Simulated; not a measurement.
Two members of one family (Series TcO3X), computed with an electronic-structure code in the gas phase; def2 core potentials for Tc, no spin–orbit coupling. The two geometries come from different levels. Binding counts from free atoms in the multiplicity of their measured ground term, without zero-point energy. Names give formal oxidation states. A dash marks a value that wasn't run or was left out as unsound. The structures are stationary points that may keep the symmetry of their start. Remarks come from the PBE and PBE0 runs and from stability tests at other levels; not every state was tested. HOMO above LUMO (over both spins in singlets and doublets, within one spin in higher multiplets; at PBE or PBE0), or a gap under 0.15 eV within one spin, warns that the state may not be the lowest or that an electron is smeared out.

First: TcO3(NH2) (singlet, charge 0, PBE-D4/def2-SVP geometry).

```xyz
7

Tc    0.1410   -0.5765   -0.4524
O    -0.0986   -2.0056    0.4309
O    -0.9556   -0.5164   -1.7412
O     1.7581   -0.5057   -0.9508
N    -0.1911    0.9588    0.6304
H    -1.1296    1.3516    0.7504
H     0.4758    1.2939    1.3327
```

```csv
level,HOMO (eV),LUMO (eV),gap (eV),vertical IE (eV),vertical triplet (eV),binding per atom (eV)
PBE-D4/def2-SVP,-7.25,-4.20,3.05,–,–,4.58
revPBE-D4/def2-TZVP,-7.30,-4.23,3.07,–,–,4.37
BLYP-D4/def2-TZVP,-7.28,-4.25,3.03,–,–,4.45
r2SCAN-D4/def2-TZVP,-7.73,-4.39,3.34,10.71,3.12,4.21
PBE0-D4/def2-TZVP,-8.81,-3.71,5.10,10.83,2.90,3.99
```

Metal–donor distances: 3 × O 1.69 to 1.70 Å, 1 × N 1.91 Å. Remarks: restricted SCF unstable in HF, gap within one spin near zero at PBE or PBE0 (triplet).

Second: TcO3(CH3) (singlet, charge 0, B3LYP-D4/def2-SVP geometry).

Cartesian coordinates in Å:
```
Tc -0.265 0.125 -0.957
O -1.178 -1.226 -1.348
O -1.147 1.550 -0.994
O 1.176 0.218 -1.811
C 0.285 -0.134 1.030
H -0.631 -0.220 1.633
H 0.875 0.741 1.342
H 0.886 -1.053 1.105
```

Q: Estimate the same table for the second.

A: 
```
              level  HOMO (eV)  LUMO (eV)  gap (eV)  vertical IE (eV)  vertical triplet (eV)  binding per atom (eV)
    PBE-D4/def2-SVP      -8.01      -4.24      3.77                 –                      –                   4.61
revPBE-D4/def2-TZVP      -7.99      -4.22      3.77                 –                      –                   4.42
  BLYP-D4/def2-TZVP      -7.98      -4.23      3.75                 –                      –                   4.46
r2SCAN-D4/def2-TZVP      -8.46      -4.35      4.11             11.59                   3.57                   4.31
  PBE0-D4/def2-TZVP      -9.72      -3.59      6.13             11.71                   3.32                   4.13
```

Metal–donor distances: 3 × O 1.68 Å, 1 × C 2.08 Å. Remarks: restricted SCF unstable in HF, gap within one spin near zero at PBE or PBE0 (+1 doublet), spin-contaminated (⟨S²⟩ up to 0.84) (+1 doublet), gap within one spin near zero at PBE or PBE0 (triplet).

Wall time of the runs: PBE-D4/def2-SVP single point (2 runs, 7 to 8 atoms), 0.75 to 0.85 s each; revPBE-D4/def2-TZVP single point (2 runs, 7 to 8 atoms), 1.3 to 1.4 s each; BLYP-D4/def2-TZVP single point (2 runs, 7 to 8 atoms), 1.4 to 1.6 s each; PBE-D4/def2-SVP relaxation (7 atoms), 5.5 s; PBE0-D4/def2-TZVP single point (6 runs, 7 to 8 atoms), 2.1 to 12 s each; B3LYP-D4/def2-SVP relaxation (8 atoms), 9.5 s; r2SCAN-D4/def2-TZVP single point (6 runs, 7 to 8 atoms), 2.6 to 24 s each. They ran on 4 threads of Arm Neoverse V2. Launch command: `dft run in.yaml --threads 4 --pin off --events-out ev --progress --plain --max-ram 3916MiB`. This isn't a like-for-like benchmark. The hosts were shared with other jobs. The program was a development build.
